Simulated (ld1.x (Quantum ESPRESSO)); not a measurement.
## lawrencium (Lr) ultrasoft: all-electron and pseudo phase curves

* Element: Lr
* Generator: ld1.x (Quantum ESPRESSO) 7.5
* Type: ultrasoft
* Functional: PBE
* Relativity: scalar-relativistic
* Frozen core: [Xe] 4f14 5d10 6s2
* Valence charge: 23
* Reference configuration: 5f14 6p6 6d0 7s0 7p0 (charge +3)
* Partial waves: 7s (bound, empty): rcut 1.85, rcutus 2.35 bohr; 7s channel at -1.55 Ry: rcut 1.85, rcutus 2.35 bohr; 6p (bound): rcut 1.90, rcutus 2.20 bohr; 7p (bound, empty): rcut 1.90, rcutus 2.20 bohr; 6d (bound, empty): rcut 1.90, rcutus 2.20 bohr; 6d channel at -1.35 Ry: rcut 1.90, rcutus 2.20 bohr; 5f (bound): rcut 0.90, rcutus 1.15 bohr; 5f channel at -1.5 Ry: rcut 0.90, rcutus 1.15 bohr
* Local potential: all-electron potential smoothed inside 1.05 bohr (lloc = -1)
* Core correction: Bessel-smoothed model core inside 0.65 bohr
* Augmentation charge: built from norm-conserving waves at rcut, not smoothed further

The phase is arctan(r·u′/u) with u = r·R(r), unwrapped; energies in Ry, scanned from -6 to 5 Ry. A pole is an energy at which the radial function vanishes at the test radius. The pseudo phase is shifted by a multiple of π to meet the all-electron one at the reference energy, and phase errors are pseudo minus all-electron; the curves can meet again beyond the range given. Levels narrower than the energy grid can be missing from the lists of poles.

```tsv
channel	radius (bohr)	reference energy (Ry)	poles, all-electron	poles, pseudo	unbroken range about the reference energy with phases within 0.05 rad	phase error 1 Ry above the reference energy (rad)
s	2.54	-1.88	1.48	-3.11, 0.02, 2.15	-2.9 to -0.3	-0.012
p	2.54	-1.29	-3.77, 4.28	-3.77	not even at the reference energy	+0.553
d	2.54	-1.74	-0.47	-0.49, -0.30	below -0.3	-0.000
f	2.54	-2.76	-2.70, 3.42	-2.70, 3.41	the whole range	+0.000
```

The ghost test of this file was not conclusive. Its overlap operator is not positive definite in a basis up to 400 Ry (lowest eigenvalue s -0.15, p -0.57), so the file is unfit for use: the generalised eigenproblem breaks down once the basis is large enough, and its test numbers describe a broken file.

Phases in the p channel:

```
E (Ry)  all-electron  pseudo
 -6.00         1.333   1.337
 -5.48         1.293   1.299
 -4.96         1.206   1.214
 -4.44         0.704   0.721
 -3.92        -1.478  -1.477
 -3.40        -1.678  -1.677
 -2.88        -1.755  -1.752
 -2.36        -1.816  -1.800
 -1.84        -1.885  -1.837
 -1.32        -1.986  -1.880
 -0.80        -2.168  -1.938
 -0.28        -2.583  -2.024
  0.24        -3.453  -2.161
  0.76        -4.104  -2.409
  1.28        -4.371  -2.880
  1.80        -4.500  -3.534
  2.32        -4.575  -4.000
  2.84        -4.626  -4.245
  3.36        -4.663  -4.382
  3.88        -4.693  -4.466
  4.40        -4.718  -4.523
  4.92        -4.741  -4.564
```

Run time: the run behind this needed 3.5 s of wall time on one thread (processor not recorded).
